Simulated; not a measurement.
Computed with an electronic-structure code on PBE0-D4/def2-TZVP structures; ΔE is electronic, products minus reactants. CCSD(T)/CBS adds triple-zeta CCSD(T) − MP2 to the extrapolated MP2 energy (def2 sets, frozen cores). Functionals use def2-TZVPP. Scalar relativity is left out up to krypton. One conformer a species, not always the lowest.

Reaction (redistribution): `C[SiH2][NH][ZnH]` + `[AlH2][SiH2]P` → `C[SiH2][SiH2][AlH2]` + `P[NH][ZnH]`

`C[SiH2][NH][ZnH]`:

Cartesian coordinates in Å:
```
C -1.180 -0.853 -0.134
Si 0.396 -0.572 0.835
N 1.193 0.801 0.190
Zn 0.628 1.836 -1.200
H -1.854 0.004 -0.059
H -1.714 -1.725 0.252
H -0.971 -1.040 -1.192
H 1.237 -1.806 0.759
H 0.050 -0.402 2.280
H 2.065 1.061 0.629
H 0.150 2.695 -2.360
```

`[AlH2][SiH2]P`:

Z-matrix (Å, degrees):
```
Si
P 1 2.268
Al 1 2.455 2 109.4
H 1 1.494 2 105.2 3 -117.5
H 1 1.491 2 112.2 3 126.6
H 2 1.421 1 95.3 3 -162.8
H 2 1.422 1 94.4 3 -69.1
H 3 1.589 1 121.4 2 128.5
H 3 1.588 1 119.3 2 -51.0
```

`C[SiH2][SiH2][AlH2]`:

```xyz
13

C     0.287    0.380    1.994
Si    1.245    0.500    0.384
Si   -0.219    0.547   -1.448
Al   -1.478   -1.547   -1.541
H    -0.370    1.244    2.115
H     0.967    0.347    2.848
H    -0.334   -0.519    2.017
H     2.147   -0.681    0.244
H     2.109    1.714    0.391
H    -1.148    1.700   -1.238
H     0.554    0.814   -2.695
H    -1.237   -2.627   -2.681
H    -2.523   -1.872   -0.388
```

`P[NH][ZnH]`:

```xyz
7

P    -1.232    0.962   -0.040
N     0.322    0.527    0.485
Zn    1.279   -0.971    0.061
H    -1.964   -0.249    0.152
H    -1.149    0.737   -1.448
H     0.701    1.225    1.104
H     2.043   -2.230   -0.314
```

Task: Is it downhill or uphill in electronic energy at CCSD(T)/CBS, and by how much? (Estimate.)

Result: Computed: Uphill: ΔE = +95.7 kJ/mol.

Task: What do these levels give: PBE-D4, r2SCAN-D4, PBE0-D4, ωB97M-V, B2PLYP, PBE, r2SCAN, HF/def2-TZVPP, MP2/def2-TZVPP, CCSD(T)/def2-TZVPP, HF/def2-QZVPP, SCS-MP2/def2-QZVPP? (An estimate is asked.)

Result: the program gave: PBE-D4 83.0, r2SCAN-D4 93.4, PBE0-D4 86.6, ωB97M-V 94.1, B2PLYP 93.6, PBE 82.4, r2SCAN 93.4, HF/def2-TZVPP 93.4, MP2/def2-TZVPP 100.9, CCSD(T)/def2-TZVPP 95.0, HF/def2-QZVPP 93.5, SCS-MP2/def2-QZVPP 98.3 kJ/mol.

Largest T1 diagnostic among the species: 0.016.

From PBE to PBE0 (25 % exact exchange), in def2-TZVPP and without D4, ΔE moves by +3.8 kJ/mol.

Wall-clock times of runs on species here (7 to 13 atoms): PBE-D4/def2-TZVPP single point (4 runs), 1.6 to 3.1 s each; r2SCAN-D4/def2-TZVPP single point (4 runs), 2.9 to 6 s each; B97M-V/def2-TZVPP single point (3 runs), 5.5 to 13 s each; MP2/def2-QZVPP single point (2 runs), 13 to 26 s each; PBE0-D4/def2-TZVP relaxation (4 runs), 11 to 52 s each; PBE0-D4/def2-TZVP vibrational analysis (3 runs), 72 s to 2.6 min each. They ran on 2 to 4 threads of various Arm Neoverse and Intel Xeon processors. The hosts were shared with other jobs. The program was a development build.
